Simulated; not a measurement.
Isolated molecules relaxed with PBE0-D4/def2-TZVP; ΔE leaves out vibrations. CCSD(T)/CBS adds triple-zeta CCSD(T) − MP2 to the extrapolated MP2 energy (def2 sets, frozen cores). Functionals use def2-TZVPP. For Ti outer-core shells are correlated without core-valence functions, which leaves a few kJ/mol of doubt a bond. Scalar relativity is left out up to krypton. Each species was taken in one conformer, which may not be the lowest.

Consider the substitution at a C–O bond: `CC1=CC(C(F)(F)F)=[O+][Ti-]([OH])([OH])([OH])[O]1` + `[OH][Ti]([OH])([F])[Cl]` → `CC1=CC(C(F)(F)F)=[O+][Ti-]([OH])([F])([Cl])[O]1` + `[OH][Ti]([OH])([OH])[OH]`.

`CC1=CC(C(F)(F)F)=[O+][Ti-]([OH])([OH])([OH])[O]1`:

```xyz
21

C    -0.225    2.918    0.912
C    -0.118    1.514    0.420
C    -0.114    1.233   -0.960
C    -0.013   -0.068   -1.388
C    -0.008   -0.374   -2.890
F     1.122   -0.995   -3.229
F    -0.111    0.726   -3.637
F    -1.027   -1.176   -3.199
O     0.082   -1.109   -0.676
Ti    0.133   -1.408    1.353
O    -1.367   -1.496    2.358
O     0.273   -3.137    0.850
O     1.645   -1.248    2.330
O    -0.032    0.613    1.288
H    -0.303    3.638    0.099
H    -1.099    2.999    1.563
H     0.651    3.145    1.524
H    -0.190    2.035   -1.677
H    -1.794   -2.339    2.526
H     0.287   -3.463   -0.052
H     2.209   -2.010    2.483
```

`[OH][Ti]([OH])([F])[Cl]`:

```xyz
7

O     0.214    1.186    0.849
Ti    0.083   -0.063   -0.391
O    -0.909   -1.399    0.223
F    -0.651    0.598   -1.840
Cl    2.106   -0.792   -0.891
H     0.358    2.127    0.951
H    -1.201   -1.656    1.099
```

`CC1=CC(C(F)(F)F)=[O+][Ti-]([OH])([F])([Cl])[O]1`:

Cartesian coordinates in Å:
```
C 0.289 -2.378 -1.341
C 0.107 -1.054 -0.678
C 0.586 -0.838 0.632
C 0.402 0.379 1.232
C 0.869 0.608 2.672
F 1.463 -0.472 3.182
F -0.171 0.910 3.445
F 1.735 1.615 2.720
O -0.145 1.407 0.721
Ti -0.875 1.856 -1.044
O -2.496 1.459 -1.674
F -1.259 3.441 -0.403
Cl 0.605 2.345 -2.607
O -0.484 -0.161 -1.331
H 0.772 -3.105 -0.692
H -0.685 -2.758 -1.660
H 0.889 -2.237 -2.244
H 1.077 -1.634 1.169
H -2.679 0.616 -2.098
```

`[OH][Ti]([OH])([OH])[OH]`:

```xyz
9

O    -0.872   -1.414    0.696
Ti    0.000    0.000    0.000
O    -1.043    0.750   -1.262
O     1.558   -0.536   -0.728
O     0.357    1.200    1.295
H    -0.557   -2.304    0.859
H    -1.267    1.671   -1.399
H     1.803   -0.616   -1.651
H     0.020    1.248    2.190
```

Question: Is it downhill or uphill in electronic energy at CCSD(T)/CBS, and by how much? (Best estimate.)

Answer: Computed: Uphill: ΔE = +0.09 eV.

Question: What do these levels give: PBE-D4, revPBE-D4, r2SCANh-D4, B2PLYP, revPBE, r2SCAN, PBE0, CCSD(T)/def2-SVP, MP2/def2-TZVPP, HF/CBS(def2), MP2/CBS(def2), CCSD/CBS(def2)? (An estimate is asked.)

Answer: Computed: PBE-D4 0.08, revPBE-D4 0.07, r2SCANh-D4 0.09, B2PLYP 0.10, revPBE 0.09, r2SCAN 0.09, PBE0 0.09, CCSD(T)/def2-SVP 0.13, MP2/def2-TZVPP 0.10, HF/CBS(def2) 0.08, MP2/CBS(def2) 0.10, CCSD/CBS(def2) 0.08 eV.

Largest T1 diagnostic among the species: 0.024, so the coupled-cluster value is less sure than usual.

Leaving LDA and LC-ωPBE aside and taking each functional with its dispersion term where it has one, the values, not all of them listed here, spread over 0.03 eV, from BLYP-D4 to ωB97X-V. At CCSD(T), def2-SVP lies +0.05 eV from the extrapolated value and def2-TZVPP +0.00 eV.

Wall-clock times of runs on species here (7 to 21 atoms): revPBE-D4/def2-TZVPP single point (4 runs), 2 to 9.5 s each on 4 to 11 threads, plus one NVIDIA H100 GPU for 2 of the runs; PBE-D4/def2-TZVPP single point (4 runs), 2.4 to 7 s each on 4 to 11 threads, plus one NVIDIA H100 GPU for 2 of the runs; PBE0-D4/def2-TZVPP single point (4 runs), 2.5 to 7 s each on 4 to 11 threads, plus one NVIDIA H100 GPU for 2 of the runs; wB97X-V/def2-TZVPP single point (4 runs), 3.4 to 9 s each on 4 to 11 threads, plus one NVIDIA H100 GPU for 2 of the runs; PBE0-D4/def2-TZVP relaxation (4 runs), 21 to 51 s each on 4 to 11 threads, plus one NVIDIA H100 GPU for 2 of the runs; CCSD(T)/def2-TZVPP single point (4 runs), 1.8 to 4.4 min each on 4 to 11 threads, plus one NVIDIA H100 GPU for 2 of the runs. They ran on various AMD EPYC and Arm Neoverse processors. The hosts were shared, so the times are rough. The program was a development build.
